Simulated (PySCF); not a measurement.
Compound: C3H6F2O2Si.
Numbering: `[CH2:1]=[C:2]([O:3][SiH3:4])[O:5][CH:6]([F:7])[F:8]` (hydrogens: H9, H10 on C1; H11, H12, H13 on Si4; H14 on C6)

Geometry (PBE0-D3(BJ)/def2-SVP, Å), atoms numbered from 1 in this order:
```
atom  x, y, z in Å
C1    -1.3013    1.4414    0.1530
C2    -0.3285    0.5275    0.2158
O3     0.9691    0.8128    0.2371
Si4    2.2303   -0.3109    0.0602
O5    -0.5190   -0.8289    0.2744
C6    -1.6801   -1.3606   -0.2194
F7    -1.4507   -2.6500   -0.4422
F8    -2.6629   -1.2645    0.6881
H9    -2.3489    1.1609    0.2389
H10   -1.0264    2.4914    0.0716
H11    2.2718   -1.2537    1.2102
H12    3.4462    0.5421    0.0407
H13    2.0884   -1.0498   -1.2259
H14   -1.9983   -0.8512   -1.1465
```

Computed with PySCF at CAM-B3LYP/def2-SVPD, non-relativistic, on one gas-phase PBE0-D3(BJ)/def2-SVP geometry that isn't relaxed in the solvent. The solvent is an IEF-PCM continuum (cavity from Bondi-type radii × 1.2), and excitations are vertical TDDFT with non-equilibrium linear response and a frozen core. The model holds no explicit solvent molecules, cavitation or dispersion.

Gas-phase singlets (H = HOMO, L = LUMO):

```tsv
state	E (eV)	λ (nm)	f	leading configuration
S1	6.353	195	0.016	H→L 90%
S2	6.915	179	0.392	H→L+2 86%
S3	7.034	176	0.035	H→L+1 62%
S4	7.368	168	0.010	H→L+3 55%
S5	7.671	162	0.003	H→L+4 44%
```

**Question.** How does the list change in acetonitrile (ε = 35.69)?

**Answer.** 
| state | E (eV) | λ (nm) | f | leading configuration | change by rank (eV) |
| --- | --- | --- | --- | --- | --- |
| S1 | 6.389 | 194 | 0.025 | H→L 93% | +0.036 |
| S2 | 6.784 | 183 | 0.458 | H→L+2 82% | -0.131 |
| S3 | 7.156 | 173 | 0.039 | H→L+1 63% | +0.122 |
| S4 | 7.487 | 166 | 0.010 | H→L+3 43% | +0.119 |
| S5 | 7.833 | 158 | 0.007 | H→L+5 31% | +0.162 |

**Question.** The ground-state energy changes by -0.158 eV from gas to acetonitrile. By how much does the total energy of gas-phase S1 change?

**Answer.** E(S1) = E(S0) + excitation energy, so it changes by -0.158 + 0.036 = -0.122 eV: it is lowered less than the ground state, which is what a blue shift means. This is the vertical state, with the slow part of the continuum still set for S0.

**Question.** How do the frontier levels move from gas to acetonitrile?

**Answer.** 
| orbital | gas (eV) | solvent (eV) | change (eV) | Löwdin shares, gas | Löwdin shares, solvent |
| --- | --- | --- | --- | --- | --- |
| LUMO+2 | 1.46 | 1.56 | +0.10 | C2 25 %, C1 18 %, Si4 14 %, O3 11 % | C2 24 %, C1 18 %, Si4 15 %, O3 11 % |
| LUMO+1 | 1.09 | 1.28 | +0.19 | Si4 46 %, H13 10 %, H12 9 %, H11 8 % | Si4 43 %, H13 11 %, H12 10 %, H11 10 % |
| LUMO | 0.87 | 1.05 | +0.18 | Si4 33 %, H13 12 %, O3 11 %, H11 10 % | Si4 31 %, O3 12 %, C2 10 %, H13 9 % |
| HOMO | -8.37 | -8.29 | +0.08 | C1 39 %, C2 24 %, O3 16 %, O5 8 % | C1 39 %, C2 24 %, O3 16 %, O5 8 % |
| HOMO-1 | -11.16 | -11.00 | +0.16 | Si4 31 %, H11 22 %, O3 19 %, H12 18 % | Si4 33 %, H11 20 %, H12 20 %, O3 17 % |
| HOMO-2 | -11.25 | -11.08 | +0.17 | Si4 28 %, H13 24 %, O3 18 %, O5 9 % | Si4 30 %, H13 25 %, O3 15 %, O5 8 % |
| HOMO-3 | -12.11 | -11.99 | +0.12 | O5 34 %, O3 18 %, Si4 12 %, F8 6 % | O5 34 %, O3 18 %, Si4 10 %, C6 6 % |

The HOMO–LUMO gap goes from 9.25 to 9.34 eV.

Run times: of two timed runs behind this (TDDFT CAM-B3LYP/def2-SVPD; inputs of 14 atoms), the shorter needed 1.9 min of wall time and the longer 4.1 min, on one thread of Intel Xeon at 2.5 GHz. The hosts were shared with other jobs, which can slow a run.
